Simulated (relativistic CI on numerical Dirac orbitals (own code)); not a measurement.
## Inner-shell lines of Cd³⁴⁺

Computed by Dirac-Coulomb-Breit CI, orbitals from a KLI potential per configuration, QED by a radiative potential, valence Slater integrals scaled by 0.9 (own radial code, finite nucleus).

CI space (outside the closed core 1s2 2p6): 2s2 3s2 3p2, 2s 3s2 3p3, 2s 3s2 3p2 4p, 2s 3s 3p3 4p, 2s2 3s 3p3, 2s 3s 3p4. Levels of other configurations are missing.

The table holds the strongest lines. The upper levels have an inner-shell vacancy. Auger decay, open to those above the ionisation limit, is not computed, and radiative decays to configurations outside the model are missing too. Absolute energies can be off by a few tenths of a per cent, and at this charge the scaling can make term splittings too narrow, so close lines can change order. LS names give the leading component, which can be well under half, for lower levels too. Brackets number the levels in order of energy.

```tsv
λ (Å)	Upper	Lower	A (s⁻¹)	gA (s⁻¹)
3.36895	2s 3s 3p4 3D_3 [34]	2s2 3s 3p3 3P°_2 [14]	3.06e+13	2.14e+14
3.36733	2s 3s2 3p3 3P°_2 [16]	2s2 3s2 3p2 1D_2 [3]	2.55e+13	1.27e+14
3.36721	2s 3s2 3p3 3S°_1 [19]	2s2 3s2 3p2 3P_2 [4]	4.51e+13	1.35e+14
3.36619	2s 3s2 3p3 3P°_1 [23]	2s2 3s2 3p2 1S_0 [5]	4.22e+13	1.26e+14
3.36548	2s 3s 3p4 3P_2 [27]	2s2 3s 3p3 3D°_3 [9]	4.48e+13	2.24e+14
3.36459	2s 3s2 3p3 3D°_3 [20]	2s2 3s2 3p2 3P_2 [4]	3.97e+13	2.78e+14
3.36343	2s 3s2 3p3 3S°_1 [17]	2s2 3s2 3p2 1D_2 [3]	5.99e+13	1.80e+14
3.36253	2s 3s2 3p3 3P°_2 [16]	2s2 3s2 3p2 3P_1 [2]	2.82e+13	1.41e+14
3.36149	2s 3s2 3p3 1D°_2 [21]	2s2 3s2 3p2 3P_2 [4]	3.19e+13	1.59e+14
3.32837	2s 3s 3p4 5P_3 [26]	2s2 3s 3p3 5S°_2 [6]	3.91e+13	2.74e+14
3.32697	2s 3s2 3p3 1P°_1 [25]	2s2 3s2 3p2 1S_0 [5]	4.30e+13	1.29e+14
3.3256	2s 3s2 3p3 5S°_2 [18]	2s2 3s2 3p2 3P_1 [2]	2.41e+13	1.20e+14
3.32388	2s 3s2 3p3 3D°_3 [20]	2s2 3s2 3p2 1D_2 [3]	2.52e+13	1.76e+14
3.32335	2s 3s 3p4 3P_1 [29]	2s2 3s 3p3 3D°_1 [7]	1.28e+14	3.85e+14
3.32326	2s 3s 3p4 1P_1 [36]	2s2 3s 3p3 1D°_2 [12]	8.76e+13	2.63e+14
3.32178	2s 3s2 3p3 3S°_1 [17]	2s2 3s2 3p2 3P_0 [1]	7.90e+13	2.37e+14
3.32175	2s 3s2 3p3 3S°_1 [19]	2s2 3s2 3p2 3P_1 [2]	9.50e+13	2.85e+14
3.32085	2s 3s2 3p3 1D°_2 [21]	2s2 3s2 3p2 1D_2 [3]	1.01e+14	5.05e+14
3.31962	2s 3s 3p4 3D_3 [34]	2s2 3s 3p3 3D°_3 [9]	6.78e+13	4.74e+14
3.31866	2s 3s2 3p3 3P°_2 [24]	2s2 3s2 3p2 3P_2 [4]	6.87e+13	3.43e+14
3.31856	2s 3s 3p4 3P_2 [27]	2s2 3s 3p3 5S°_2 [6]	8.32e+13	4.16e+14
3.31813	2s 3s 3p4 5P_2 [32]	2s2 3s 3p3 3D°_2 [8]	6.25e+13	3.13e+14
3.31611	2s 3s2 3p3 1P°_1 [25]	2s2 3s2 3p2 3P_2 [4]	9.66e+13	2.90e+14
3.31459	2s 3s2 3p3 3P°_1 [23]	2s2 3s2 3p2 1D_2 [3]	5.25e+13	1.58e+14
3.31381	2s 3s 3p4 3P_1 [40]	2s2 3s 3p3 3P°_2 [14]	9.31e+13	2.79e+14
3.31141	2s 3s 3p4 3P_2 [35]	2s2 3s 3p3 3D°_3 [9]	6.16e+13	3.08e+14
3.31055	2s 3s 3p4 5P_1 [28]	2s2 3s 3p3 5S°_2 [6]	5.83e+13	1.75e+14
2.62256	2s 3s2 3p2 4p 3D°_3 [69]	2s2 3s2 3p2 3P_2 [4]	1.50e+13	1.05e+14
2.6197	2s 3s 3p3 4p 5P_3 [90]	2s2 3s 3p3 5S°_2 [6]	2.18e+13	1.53e+14
2.61406	2s 3s2 3p2 4p 3D°_1 [45]	2s2 3s2 3p2 3P_0 [1]	3.34e+13	1.00e+14
2.61401	2s 3s2 3p2 4p 3D°_2 [56]	2s2 3s2 3p2 3P_1 [2]	2.81e+13	1.41e+14
2.61377	2s 3s2 3p2 4p 1F°_3 [62]	2s2 3s2 3p2 1D_2 [3]	3.32e+13	2.32e+14
2.61326	2s 3s2 3p2 4p 3P°_2 [78]	2s2 3s2 3p2 3P_2 [4]	2.57e+13	1.29e+14
2.61275	2s 3s2 3p2 4p 3D°_3 [80]	2s2 3s2 3p2 3P_2 [4]	2.38e+13	1.67e+14
2.6114	2s 3s2 3p2 4p 1D°_2 [65]	2s2 3s2 3p2 1D_2 [3]	2.02e+13	1.01e+14
```

Run time: the run behind this took 0.28 s (wall time) on one thread (processor not recorded).
